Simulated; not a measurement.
`C[CH]([SiH3])[AlH][NH2]` + `O[SiH2][SiH2]O` → `CO[SiH2][SiH2]O` + `[NH2][AlH][CH2][SiH3]`  (substitution at a C–C bond)

Isolated molecules relaxed with PBE0-D4/def2-TZVP; ΔE leaves out vibrations. CCSD(T)/CBS adds triple-zeta CCSD(T) − MP2 to the extrapolated MP2 energy (def2 sets, frozen cores). DFT in def2-TZVPP. B3LYP here is the variant with VWN-RPA as its local correlation; programs differ in this. Each species was taken in one conformer, which may not be the lowest.

Task: Is it downhill or uphill in electronic energy at CCSD(T)/CBS, and by how much? (Best estimate.)

Result: Computed: Uphill: ΔE = +35.1 kJ/mol.

Task: What do these levels give: PBE0-D4, B2PLYP, PBE, B3LYP, HF/def2-TZVPP, HF/CBS(def2)? (Estimate.)

Result: the program gave: PBE0-D4 33.9, B2PLYP 27.5, PBE 30.5, B3LYP 21.9, HF/def2-TZVPP 12.9, HF/CBS(def2) 11.8 kJ/mol.

Largest T1 diagnostic among the species: 0.012.

The D4 term adds +5.7 kJ/mol with B3LYP and +3.0 kJ/mol with PBE0; it sums over pairs of atoms, weighted by their polarisabilities, and B3LYP, whose exchange is more repulsive, gets the larger term. In def2-TZVPP, CCSD(T) changes the Hartree–Fock value by +19.9 kJ/mol (the triples alone add +2.3 kJ/mol) and MP2 changes it by +25.6 kJ/mol.

Wall times of runs on species here: PBE0-D4/def2-TZVP vibrational analysis (2 runs), 2.4 to 3 min each. They ran on 2 to 4 threads of virtual AMD Turin (where recorded). Some shared hosts; development build.
